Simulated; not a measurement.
`[AlH2][c]1ccccc1` + `OC(F)F` → `F[CH](F)[AlH2]` + `Oc1ccccc1`  (formal exchange of groups at the Al–C bond)

Isolated molecules relaxed with PBE0-D4/def2-TZVP; ΔE leaves out vibrations. CCSD(T)/CBS is the MP2 limit (def2-TZVPP, def2-QZVPP) plus CCSD(T) − MP2 in def2-TZVPP, frozen cores. DFT in def2-TZVPP. Each species was taken in one conformer, which may not be the lowest. Close contacts that the SMILES don't draw, and that count in the energies: Al···F 1.96 Å in `F[CH](F)[AlH2]`.

```tsv
level	ΔE (kcal/mol)
BLYP-D4	16.4
ωB97X-V	19.9
```

Task: What does CCSD(T)/CBS give? (Best estimate.)

Result: the program gave: +20.8 kcal/mol. The listed levels differ from it by -4.4, -0.9 kcal/mol.

Largest T1 diagnostic among the species: 0.014.

At CCSD(T), def2-SVP lies +2.9 kcal/mol from the extrapolated value and def2-TZVPP +1.5 kcal/mol. In def2-TZVPP, CCSD(T) changes the Hartree–Fock value by −4.7 kcal/mol (the triples alone add −0.8 kcal/mol) and MP2 changes it by −3.2 kcal/mol. From PBE to PBE0 (25 % exact exchange), in def2-TZVPP and without D4, ΔE moves by +3.8 kcal/mol.

CCSD(T)/CBS has its own doubt, a few kJ/mol and more with outer-core shells, so smaller differences from it don't rank the levels.

Wall times of runs on species here: PBE0-D4/def2-TZVP vibrational analysis (4 runs), 39 s to 3.9 min each. They ran on 2 to 4 threads of various AMD EPYC and Intel Xeon processors (where recorded), plus one NVIDIA H100 GPU for one of the runs. Some shared hosts and GPUs; development build.
